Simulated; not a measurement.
Results of a calculation; reference values are marked as such.
Species: Pm XXII. Configuration: [Kr] 4d4. Code: a radial shooting solver on a logarithmic mesh with Libxc functionals. Model: Dirac Kohn-Sham, PW91, spin-unpolarised, spherical densities, finite nucleus; open shells fill j = l - 1/2 first; Fermi nuclear charge, rms radius 4.962 fm.

Unscreened Slater integrals over Kohn-Sham orbitals (eV). Large and small components are both included. Empty in this configuration: 4d5/2.

F0(4d3/2,4d3/2): 41.242
F2(4d3/2,4d3/2): 21.145
F0(4d3/2,4p3/2): 41.453
F2(4d3/2,4p3/2): 21.417
G1(4d3/2,4p3/2): 26.778
G3(4d3/2,4p3/2): 17.081
F0(4d3/2,4p1/2): 42.200
G1(4d3/2,4p1/2): 27.535
F0(4d3/2,4s1/2): 42.388
G2(4d3/2,4s1/2): 21.300
F0(4d3/2,4d5/2): 41.026
F2(4d3/2,4d5/2): 21.045
G2(4d3/2,4d5/2): 20.997
G4(4d3/2,4d5/2): 14.258
F0(4p3/2,4p3/2): 41.752
F2(4p3/2,4p3/2): 21.936
F0(4p3/2,4p1/2): 42.500
G2(4p3/2,4p1/2): 22.129
F0(4p3/2,4s1/2): 42.691
G1(4p3/2,4s1/2): 28.960
F0(4p3/2,4d5/2): 41.237
F2(4p3/2,4d5/2): 21.322
G1(4p3/2,4d5/2): 26.765
G3(4p3/2,4d5/2): 17.051
F0(4p1/2,4p1/2): 43.311
F0(4p1/2,4s1/2): 43.509
G1(4p1/2,4s1/2): 29.544
F0(4p1/2,4d5/2): 41.967
G3(4p1/2,4d5/2): 17.327
F0(4s1/2,4s1/2): 43.728
F0(4s1/2,4d5/2): 42.153
G2(4s1/2,4d5/2): 21.192
F0(4d5/2,4d5/2): 40.815
F2(4d5/2,4d5/2): 20.952
F4(4d5/2,4d5/2): 14.227

Cost: the run behind this took 5.2 s of wall time on one thread (processor not recorded).
